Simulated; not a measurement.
`[CH3][Ge]([F])([F])[C]#N` + `C=N` → `C=NC#N` + `[CH3][GeH]([F])[F]` at 700 K and 1 bar (substitution at a C–Ge bond).

Gas-phase electronic energies from the program, PBE0-D4/def2-TZVP geometries. CBS: MP2 limit from def2 TZ/QZ plus the TZ coupled-cluster correction, frozen cores. This one scheme is used for every species. For Ge outer-core shells are correlated without core-valence functions, which leaves a few kJ/mol of doubt a bond. Scalar relativity is left out up to krypton.

| species | CCSD(T)/CBS energy (Eh) | H − E (kJ/mol) | S (J/(mol·K)) |
| --- | --- | --- | --- |
| `[CH3][Ge]([F])([F])[C]#N` | -2408.38760 | 210.6 | 489.2 |
| `C=N` | -94.52360 | 135.6 | 268.6 |
| `C=NC#N` | -186.64420 | 146.1 | 330.7 |
| `[CH3][GeH]([F])[F]` | -2316.24489 | 193.0 | 418.9 |

H − E and S are ideal-gas, rigid-rotor, harmonic terms from PBE0-D4/def2-TZVP. 1 Eh = 2625.50 kJ/mol, R = 8.31446 J/(mol·K).

Problem. By hand: ΔE, ΔH, ΔS and ΔG.

Solution. ΔE = (-186.64420) + (-2316.24489) − (-2408.38760) − (-94.52360) = 0.02211 Eh = 58.0 kJ/mol. Δ(H − E) = 146.1 + 193.0 − 210.6 − 135.6 = -7.1, so ΔH = 50.9 kJ/mol. ΔS = 330.7 + 418.9 − 489.2 − 268.6 = -8.2 J/(mol·K). ΔG = 50.9 − 700 × (-8.2)/1000 = 56.6 kJ/mol.

Problem. By hand: the equilibrium constant, and the temperature at which ΔG would vanish if ΔH and ΔS stayed fixed.

Solution. log₁₀ K = −ΔG/(RT ln 10) = -4.2. ΔH and −TΔS have one sign here, so there is no such temperature.

The number of gas molecules stays the same, so ΔS is small and ΔH decides. A doubt of 5 kJ/mol in ΔE shifts log₁₀ K by 0.4 here. These are equilibria of isolated gas molecules and say nothing of rates. Largest T1 diagnostic: 0.016 (customary marks: 0.02 for closed shells, 0.045 for open ones).

Wall times of runs on species here (5 to 9 atoms): PBE0-D4/def2-TZVP relaxation (4 runs), 8.5 to 25 s each; PBE0-D4/def2-TZVP vibrational analysis (4 runs), 11 s to 3.1 min each. They ran on 2 to 4 threads of Arm Neoverse V1 or Arm Neoverse V2 (where recorded). Some hosts were shared, so the times are rough. The program was a development build.
